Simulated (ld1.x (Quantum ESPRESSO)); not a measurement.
**Logarithmic derivatives: B, TM**

ld1.x (Quantum ESPRESSO) 7.5 input, shortened:

```
&input
   title='B', zed=5., rel=1, dft='PBE', iswitch=3,
   config='[He] 2s2 2p1 3d-2'
 /
 &inputp
   pseudotype=2, tm=.true., lloc=-2, rcloc=3.60,
   nlcc=.true., new_core_ps=.true., rcore=0.85
 /
3
2S  1  0   2.00   0.00  1.45  1.45  0.0
2P  2  1   1.00   0.00  3.70  3.70  0.0
3D  3  2  -2.00   0.05  3.15  3.15  0.0
 &test
   configts(1)='2s2 2p1'
 /
```

The phase is arctan(r·u′/u) with u = r·R(r), unwrapped; energies in Ry, scanned from -3 to 5 Ry. A pole is an energy at which the radial function vanishes at the test radius. The pseudo phase is shifted by a multiple of π to meet the all-electron one at the reference energy, and phase errors are pseudo minus all-electron; the curves can meet again beyond the range given. Levels narrower than the energy grid can be missing from the lists of poles.

For each channel, where are the poles, and over which energies does the pseudopotential scatter like the atom?

```csv
channel,radius (bohr),reference energy (Ry),"poles, all-electron","poles, pseudo",unbroken range about the reference energy with phases within 0.05 rad,phase error 1 Ry above the reference energy (rad)
s,3.99,-0.69,"-0.62, 1.69","-0.62, 1.79, 4.98",below 0.2,+0.086
p,3.99,-0.27,"-0.14, 1.81","-0.14, 2.34",below 0.3,+0.669
d,3.99,0.05,"1.28, 3.94","1.31, 4.38",below 1.9,+0.008
```

Phases in the d channel:

| E (Ry) | all-electron | pseudo |
| --- | --- | --- |
| -3.00 | 1.431 | 1.431 |
| -2.52 | 1.419 | 1.419 |
| -2.04 | 1.404 | 1.404 |
| -1.56 | 1.383 | 1.383 |
| -1.08 | 1.351 | 1.351 |
| -0.60 | 1.297 | 1.297 |
| -0.12 | 1.173 | 1.173 |
| 0.36 | 0.555 | 0.556 |
| 0.84 | -1.282 | -1.275 |
| 1.32 | -1.584 | -1.574 |
| 1.80 | -1.757 | -1.726 |
| 2.28 | -2.329 | -2.038 |
| 2.76 | -4.341 | -3.979 |
| 3.24 | -4.598 | -4.516 |
| 3.72 | -4.685 | -4.634 |
| 4.20 | -4.743 | -4.694 |
| 4.68 | -4.805 | -4.739 |

Time and hardware: the calculation behind this took 0.93 s on one thread (processor not recorded).
